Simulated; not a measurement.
Ru3+, 41 electrons, occupied as [Kr] 4d5.

Method: Dirac Kohn-Sham, HCTH/407, spin-unpolarised, spherical densities, finite nucleus; open shells fill j = l - 1/2 first; Fermi nuclear charge, rms radius 4.4809 fm; computed with a radial shooting solver on a logarithmic mesh with Libxc functionals.

Energy parts (eV):
| part | energy |
|---|---|
| total | -123331.270 |
| kinetic | 128325.622 |
| electron-nucleus | -296906.430 |
| Hartree | 48941.601 |
| exchange-correlation | -3692.064 |

Orbitals (lengths in bohr, moments of r in powers of bohr; <r^-3> diverges for s and p1/2; r(max) is where P^2 peaks):
orbital  occ.  eigenvalue (eV)     <r^2>   r(max)      <r>  <r^-3>  small-component weight
1s1/2       2        -21953.51  0.001511  0.02173  0.03345       -                2.58e-02
2s1/2       2        -3191.538   0.02496   0.1231   0.1453       -                5.34e-03
2p1/2       2        -2953.775   0.01875  0.09546   0.1236       -                5.36e-03
2p3/2       4        -2822.844   0.02010  0.09945   0.1284    2802                5.16e-03
3s1/2       2        -592.5550    0.1852   0.3617   0.4021       -                1.46e-03
3p1/2       2        -500.0218    0.1816   0.3483   0.3950       -                1.41e-03
3p3/2       4        -477.7281    0.1913   0.3578   0.4056   484.2                1.36e-03
3d3/2       4        -313.6737    0.1738   0.2988   0.3809   72.53                1.24e-03
3d5/2       6        -309.3114    0.1768   0.3015   0.3844   68.81                1.23e-03
4s1/2       2        -111.6244     1.152   0.9125    1.009       -                3.53e-04
4p1/2       2         -83.7120     1.347   0.9611    1.086       -                3.05e-04
4p3/2       4         -80.2095     1.417   0.9848    1.114   76.24                2.92e-04
4d3/2       4         -38.0063     2.373    1.156    1.420   7.208                1.85e-04
4d5/2       1         -37.5836     2.414    1.165    1.432   6.804                1.82e-04
5s1/2       0         -28.7682     7.238    2.321    2.546       -                6.81e-05
5p1/2       0         -22.4792     9.374    2.674    2.898       -                5.35e-05
5p3/2       0         -22.0025     9.718    2.731    2.952   10.47                5.19e-05

The highest occupied level is 4d5/2 at -37.584 eV. The electron density at the nucleus is 1.098e+05 e/bohr^3. The density falls to 0.001 e/bohr^3 at r = 3.21 bohr.

The calculation behind this took 0.2 s of wall time on one thread (processor not recorded).
